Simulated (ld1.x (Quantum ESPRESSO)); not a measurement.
PBE RRKJ dataset for americium, scalar-relativistic all-electron reference.

| Property | Result |
| --- | --- |
| Element | Am (Z = 95) |
| Generator | ld1.x (Quantum ESPRESSO) 7.5 |
| Type | norm-conserving RRKJ (Kleinman–Bylander form) |
| Functional | PBE |
| Relativity | scalar-relativistic |
| Frozen core | [Xe] 4f14 5d10 5f6 |
| Valence charge | 11 |
| Reference configuration | 6s2 6p6 6d1 7s2 7p0 |
| Partial waves | 6s (bound): rc 1.70 bohr; 6p (bound): rc 2.00 bohr; 6d (bound): rc 2.55 bohr |
| Local potential | the d channel |
| Core correction | none |

Occupied shells without a wave of their own: 7s. They enter only through the test configuration that unscreens the potential.

(1) Does this generation succeed?

Answers

(1) No. ld1.x (Quantum ESPRESSO) 7.5 stopped with "compute_phi: phi has nodes before r_c": the RRKJ expansion in Bessel functions gave a pseudo-wave with a node inside its radius. Before that it printed "This function has    1 nodes for 0 < r <    1.684".

Timing: the run behind this lasted 0.23 s of wall time on one thread (processor not recorded).
